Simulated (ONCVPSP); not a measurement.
## cadmium (Cd) ONCV: all-electron and pseudo phase curves

- Element: cadmium (Cd)
- Generator: ONCVPSP 4.0.1
- Type: optimised norm-conserving Vanderbilt (ONCV)
- Functional: LDA (Perdew-Wang 92)
- Relativity: scalar-relativistic
- Frozen core: [Kr]
- Valence charge: 12
- Reference configuration: 4d10 5s1.5 (charge +0.5)
- Partial waves: 5s: rc 2.05 bohr, ncon 4, nbas 7, qcut 3.1 1/bohr, 1 projector; p scattering state at 0.1 Ha: rc 1.95 bohr, ncon 4, nbas 8, qcut 4.2 1/bohr, 2 projectors, debl 1.9 Ha; 4d: rc 1.35 bohr, ncon 5, nbas 10, qcut 13.6 1/bohr, 2 projectors, debl 1.4 Ha
- Local potential: polynomial inside 1.05 bohr (lpopt 5, dvloc0 6 Ha)
- Core correction: Teter function, fcfact 3.25, rcfact 1.7

The phase is arctan(r·R′/R) of the radial function R(r), unwrapped; energies in Ha, scanned from -2 to 5 Ha. A pole is an energy at which the radial function vanishes at the test radius. The pseudo phase is shifted by a multiple of π to meet the all-electron one at the reference energy, and phase errors are pseudo minus all-electron; the curves can meet again beyond the range given. Levels narrower than the energy grid can be missing from the lists of poles.

**Question.** For each channel, where are the poles, and over which energies does the pseudopotential scatter like the atom?

**Answer.**

```
channel  radius (bohr)  reference energy (Ha)  poles, all-electron  poles, pseudo  unbroken range about the reference energy with phases within 0.05 rad  phase error 1 Ha above the reference energy (rad)
      s           2.08                  -0.35                 1.98     1.38, 4.43                                                              below 1.1                                             -0.027
      p           1.98                   0.10                 3.43    -0.56, 3.50                                                             above -0.4                                             +0.003
      d           1.37                  -0.59                 1.28           1.28                                                        the whole range                                             +0.000
```

Note: ghosts flagged at negative energy: s at -154.8 eV, p at -252.4 eV, p at -15.6 eV; no localised positive-energy state flagged. A true bound ghost makes a file unfit for plane-wave use.

Phases in the s channel:

```json
{"E (Ha)": "-1.98", "all-electron": "1.150", "pseudo": "1.132"}
{"E (Ha)": "-1.80", "all-electron": "1.105", "pseudo": "1.087"}
{"E (Ha)": "-1.62", "all-electron": "1.049", "pseudo": "1.030"}
{"E (Ha)": "-1.44", "all-electron": "0.974", "pseudo": "0.955"}
{"E (Ha)": "-1.26", "all-electron": "0.871", "pseudo": "0.851"}
{"E (Ha)": "-1.08", "all-electron": "0.725", "pseudo": "0.705"}
{"E (Ha)": "-0.90", "all-electron": "0.510", "pseudo": "0.494"}
{"E (Ha)": "-0.72", "all-electron": "0.205", "pseudo": "0.194"}
{"E (Ha)": "-0.54", "all-electron": "-0.175", "pseudo": "-0.178"}
{"E (Ha)": "-0.36", "all-electron": "-0.541", "pseudo": "-0.541"}
{"E (Ha)": "-0.18", "all-electron": "-0.822", "pseudo": "-0.824"}
{"E (Ha)": "0.00", "all-electron": "-1.016", "pseudo": "-1.022"}
{"E (Ha)": "0.18", "all-electron": "-1.149", "pseudo": "-1.161"}
{"E (Ha)": "0.36", "all-electron": "-1.245", "pseudo": "-1.262"}
{"E (Ha)": "0.54", "all-electron": "-1.315", "pseudo": "-1.338"}
{"E (Ha)": "0.72", "all-electron": "-1.370", "pseudo": "-1.399"}
{"E (Ha)": "0.90", "all-electron": "-1.413", "pseudo": "-1.451"}
{"E (Ha)": "1.08", "all-electron": "-1.449", "pseudo": "-1.497"}
{"E (Ha)": "1.26", "all-electron": "-1.480", "pseudo": "-1.541"}
{"E (Ha)": "1.44", "all-electron": "-1.506", "pseudo": "-1.586"}
{"E (Ha)": "1.62", "all-electron": "-1.529", "pseudo": "-1.638"}
{"E (Ha)": "1.80", "all-electron": "-1.551", "pseudo": "-1.706"}
{"E (Ha)": "1.98", "all-electron": "-1.571", "pseudo": "-1.814"}
{"E (Ha)": "2.16", "all-electron": "-1.589", "pseudo": "-2.039"}
{"E (Ha)": "2.34", "all-electron": "-1.608", "pseudo": "-2.752"}
{"E (Ha)": "2.52", "all-electron": "-1.626", "pseudo": "-3.901"}
{"E (Ha)": "2.70", "all-electron": "-1.644", "pseudo": "-4.295"}
{"E (Ha)": "2.88", "all-electron": "-1.663", "pseudo": "-4.442"}
{"E (Ha)": "3.06", "all-electron": "-1.684", "pseudo": "-4.519"}
{"E (Ha)": "3.24", "all-electron": "-1.706", "pseudo": "-4.568"}
{"E (Ha)": "3.42", "all-electron": "-1.731", "pseudo": "-4.603"}
{"E (Ha)": "3.60", "all-electron": "-1.760", "pseudo": "-4.630"}
{"E (Ha)": "3.78", "all-electron": "-1.795", "pseudo": "-4.652"}
{"E (Ha)": "3.96", "all-electron": "-1.838", "pseudo": "-4.671"}
{"E (Ha)": "4.14", "all-electron": "-1.894", "pseudo": "-4.688"}
{"E (Ha)": "4.32", "all-electron": "-1.970", "pseudo": "-4.703"}
{"E (Ha)": "4.50", "all-electron": "-2.080", "pseudo": "-4.718"}
{"E (Ha)": "4.68", "all-electron": "-2.252", "pseudo": "-4.732"}
{"E (Ha)": "4.86", "all-electron": "-2.536", "pseudo": "-4.745"}
```

Run time: the ONCVPSP run behind this took 9.9 s (wall time) on one thread (processor not recorded).
